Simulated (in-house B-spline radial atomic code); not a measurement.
**Two electrons outside the [Xe] 4f14 5d10 core: Ac X (Ac9+)**

Computed with a B-spline radial code for spherical atoms: configuration interaction (CI) of the two valence electrons in the field of the frozen Dirac-Fock core, alone and with many-body perturbation theory for the core (screened one- and two-electron correlation potentials), Breit and QED terms; no-pair Dirac Hamiltonian, finite nucleus. Labels give the configuration (outer n counted up each series) and the leading LS term, or the jj pair where no LS term holds 70 %.

Command:
```bash
python run_mb.py task.json out
```
Settings (nuclear radius in fm, box in bohr, cutoff in hartree):
```
basis_form          3
Z                   89
core_configuration  [Xe] 4f14 5d10
rms_radius          5.66974
mass_number         227
speed_of_light      137.036
box_radius          8.182
lmax                6
intervals           60
virtual_cutoff      15842.0
```

Run time, properties included: 2.4 min on 1 thread of Arm Neoverse V2 (shared host).

Excitation energies (eV):

```
         level  purity of the LS term  CI alone  CI + MBPT + Breit + QED  Landé g of the LS mixture
       6s2 1S0                  0.999         0                        0                          -
     6s6p 3P°0                    1.0    15.414                   16.295                          -
     6s6p 3P°1                  0.824         ?                        ?                          ?
     6s6p 3P°2                    1.0    25.366                   26.436                       1.50
     6s6p 1P°1                  0.822    29.669                   29.665                       1.09
       6p2 3P0                  0.748    37.232                   37.486                          -
     5f6s 3F°2                    1.0    38.479                   38.278                       0.67
     5f6s 3F°3                  0.963    38.635                    38.47                       1.08
     5f6s 3F°4                    1.0     38.96                   38.869                       1.25
     5f6s 1F°3                  0.963         ?                        ?                          ?
       6p2 3P1                  0.986    45.453                   46.076                       1.50
6p2 (1/2,3/2)2             0.655 (1D)    45.427                   46.381                       1.17
```

(1) Where does 6s6p 3P°1 lie?

(2) Where does 5f6s 1F°3 lie?

(3) What is the first ionisation energy?

Some electric-dipole lines (reduced elements in atomic units, length form; vacuum wavelengths from the computed energies):

```csv
upper,lower,D bare (size),D with core polarisation (size),λ (nm),A (s⁻¹)
6s6p 1P°1,6s2 1S0,1.85,1.52,41.795,2.1e+10
6p2 3P1,6s6p 3P°0,1.22,1.01,41.632,9.5e+09
```

Weak lines are less accurate than strong ones.

Results:

(1) 16.909 eV in CI alone and 17.56 eV with all corrections; g = 1.41.

(2) 40.034 eV in CI alone and 40.075 eV with all corrections; g = 1.00.

(3) 146.68 eV to the 6s1/2 state of the next ion (144.44 eV from CI alone). NIST lists 143.9 ± 2.2 eV (tabulated theory).
